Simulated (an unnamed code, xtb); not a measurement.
One start relaxed at several levels (xtb for GFN2-xTB, else the unnamed code in def2-TZVP; correlated levels with the program's default frozen cores; the unnamed code runs restricted): C2H2F2Si (intended: SMILES FC1=C[Si@@H]1F), force-field geometry of the drawing.

```xyz
7

F     -1.5106     1.6105    -0.4457
C     -0.5117     0.7044    -0.2920
C      0.7147     0.1256    -0.8132
Si     0.1541    -0.5724     0.6635
F     -0.7991    -1.9526     0.4918
H      1.4661     0.1169    -1.5949
H      0.4863    -0.0325     1.9904
```
Charge 0, spin multiplicity 1.

MP2 started from a stationary point reached with PBE0/def2-TZVP. Bonds are judged by distance (1.2 times the sum of covalent radii, 1.32 for bridging hydrogen, 1.5 where pieces are held stiffly; atoms across a flat four-ring of two O, N, S or halogen bridges, and doubly bridged s-block atoms, are not joined).

```csv
level,first stationary point,lowering from it (kcal/mol),final structure,point group,C–C bonds (Å),C–F bonds (Å),C–Si bonds (Å),lowest mode (cm⁻¹),"rough cost (core-s, shared machine)"
GFN2-xTB,minimum,0.0,same bonds,C1,1.343,1.340,1.854 to 1.865,131,-
PBE,minimum,0.0,same bonds,C1,1.347,1.337,1.794 to 1.818,167,80
PBE0,minimum,0.0,same bonds,C1,1.337,1.318,1.778 to 1.800,176,100
MP2,minimum,0.0,same bonds,C1,___,___,___,___,400 (from a pre-relaxed start)
```

Task: Estimate the withheld MP2 entries.

Result: 
- MP2, C–C bonds (Å): 1.348
- MP2, C–F bonds (Å): 1.327
- MP2, C–Si bonds (Å): 1.784 to 1.809
- MP2, lowest mode (cm⁻¹): 177
